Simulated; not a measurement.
Species: Am0.5+. Configuration: [Rn] 5f7.5 7s1 (fractional occupations, a model configuration). Calculated with a radial shooting solver on a logarithmic mesh with Libxc functionals: Dirac Kohn-Sham, PBEsol, spin-unpolarised, spherical densities, point nucleus; open shells are shared between the two j in proportion to 2j + 1.

Spin-orbit splittings of the eigenvalues, e(l+1/2) - e(l-1/2), with zeta = 2 splitting/(2l+1) and mean radii in bohr:

| shell | occ. | splitting (eV) | zeta (eV) | <r> j=l-1/2 | <r> j=l+1/2 |
|---|---|---|---|---|---|
| 2p | 6 | 4497 | 2998 | 0.04333 | 0.05398 |
| 3p | 6 | 1045 | 696.6 | 0.1314 | 0.1505 |
| 3d | 10 | 208.0 | 83.18 | 0.1295 | 0.1351 |
| 4p | 6 | ? | ? | 0.3015 | 0.3389 |
| 4d | 10 | 50.34 | 20.13 | 0.3342 | 0.3452 |
| 4f | 14 | 13.48 | 3.852 | 0.3314 | 0.3367 |
| 5p | 6 | 68.22 | 45.48 | 0.6493 | 0.7294 |
| 5d | 10 | 10.13 | 4.051 | 0.8098 | 0.8380 |
| 5f | 7.5 | 1.107 | 0.3163 | 1.381 | 1.463 |
| 6p | 6 | 10.39 | 6.925 | 1.568 | 1.843 |

Estimate the 4p splitting.

Answer. 276.9 eV (zeta = 184.6 eV).

Cost: the calculation behind this needed 0.27 s (wall time) on one thread (processor not recorded).
